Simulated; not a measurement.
Bonds to the group Y in cubic cage (HSiO1.5)7(YSiO1.5). Gas-phase values, no solvent. Each species was relaxed from one start; no search for lower structures was made at this level. Strings in code marks are SMILES.

Calculation: PBE-D3(BJ)/def2-SVP. All candidates: neutral, multiplicity 1.

- dipole moment = 1.12 D
- HOMO–LUMO gap = 5.38 eV
- LUMO = -1.64 eV

**Question.** Name which member has these values.
A. cubic cage (HSiO1.5)7(vinylSiO1.5)
B. cubic cage (HSiO1.5)7(methylSiO1.5)
C. cubic cage (HSiO1.5)7(tert-butylSiO1.5)
D. cubic cage (HSiO1.5)7(isopropylSiO1.5)

**Answer.** A, cubic cage (HSiO1.5)7(vinylSiO1.5). The others give cubic cage (HSiO1.5)7(isopropylSiO1.5): 1.15 D, 6.81 eV, -0.28 eV; cubic cage (HSiO1.5)7(methylSiO1.5): 1.25 D, 6.83 eV, -0.26 eV; cubic cage (HSiO1.5)7(tert-butylSiO1.5): 1.05 D, 6.59 eV, -0.30 eV
